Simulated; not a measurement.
Results of a calculation; reference values are marked as such.
Task: These are the eigenvalues of the occupied orbitals of an atom or ion with whole-number occupations (eV). Code: a radial shooting solver on a logarithmic mesh with Libxc functionals. Model: scalar-relativistic Kohn-Sham, LB94 model potential, spin-polarised, spherical densities, finite nucleus; Fermi nuclear charge, rms radius of each element as measured or else 0.836 A^(1/3) + 0.57 fm.

| orbital | eigenvalue |
|---|---|
| 1s down | -116579.9 |
| 1s up | -116571.8 |
| 2s up | -28303.97 |
| 2s down | -28240.34 |
| 2p up | -25224.68 |
| 2p down | -25161.86 |

Which element is it, and in what charge state? The configuration may be excited. Open shells, if any, are filled with parallel spins first.

Result: Z = 89, actinium, charge +81: Ac81+ in [He] 2s2 2p4. The list shows which subshells hold electrons but not how many an open one holds; the 1s level, -4284.2 hartree, gives Z - s = 92.6 by -(Z - s)^2/2, which with screening and relativity narrows Z to a few neighbours, and the depths of the outer levels then fix element, charge and occupations together.

Cost: the run behind this took 0.08 s on one thread (processor not recorded).
